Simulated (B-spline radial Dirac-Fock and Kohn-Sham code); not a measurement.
## The N7-O45O45 Auger spectrum of Rf

System: the free rutherfordium atom, configuration [Rn] 5f14 6d2 7s2 (predicted ground configuration).

Model: Dirac-Fock (average of configuration) total-energy differences with a finite nucleus, the Breit interaction including its frequency dependence, and self-energy and vacuum-polarisation corrections. Program: a radial finite-basis atomic code. The two-hole levels come from diagonalising the Coulomb interaction among the jj configurations; intensities are independent-particle Coulomb rates. Kinetic energies are from the vacuum level. Electron correlation is not included. Open outer shells are spectators and are not coupled to the holes.

```csv
kinetic energy (eV),J,leading jj holes (weight),leading LS term (weight),intensity (%)
279.2,0,O4O4 (0.99),¹S0 (0.52),1.9
285.7,2,O4O4 (0.99),³F2 (0.60),2.9
301.5,4,O4O5 (0.99),¹G4 (0.87),47.9
302.0,1,O4O5 (1.00),³P1 (1.00),0.5
303.1,2,O4O5 (0.99),³P2 (0.51),5.7
305.6,3,O4O5 (1.00),³F3 (1.00),7.4
316.1,0,O5O5 (0.99),³P0 (0.52),0.0
321.2,2,O5O5 (1.00),¹D2 (0.49),10.3
323.5,4,O5O5 (0.99),³F4 (0.87),23.3
```

The strongest line, by its leading LS label ¹G4, lies at 301.5 eV. The mean weight of the leading component is 0.99 in jj and 0.71 in LS coupling, so jj labels describe these levels better.

Values without a named source are computed, but for edge energies of neutral atoms, which are taken from tables.
